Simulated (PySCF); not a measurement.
## Correlation energy of Cf⁹³⁺ (californium, charge +93)

[He] 2s2 2p1, 2P determinant. Computed with PySCF 2.14 in an uncontracted even-tempered set (18 s from 86 bohr⁻², ratio 2.2; 13 p from 110 bohr⁻², ratio 2.2; 5 d from 410 bohr⁻², ratio 2.4; 5 f from 610 bohr⁻², ratio 2.4; 4 g from 910 bohr⁻², ratio 2.4), with scalar relativity by spin-free X2C-1e. Frozen: nothing; 5 electrons correlated; the 8 highest virtual orbitals of each spin left out.

MP2 pair energies summed by pair of shells (mhartree):

```
 pair  energy  share (%)
1s-1s  -90.82       33.5
2s-2s  -87.53       32.3
2s-2p  -43.16       15.9
1s-2s  -37.90       14.0
1s-2p  -11.66        4.3
```

Total MP2 correlation energy: -271.06 mhartree.

At this charge the one-electron X2C treatment keeps the bare 1/r₁₂, with no two-electron picture change or Breit term. That inflates the 1s pair energies well beyond their four-component values; and a scalar Hamiltonian misses the large spin-orbit splitting of the p shells, which matters for ns² → np² pairs.
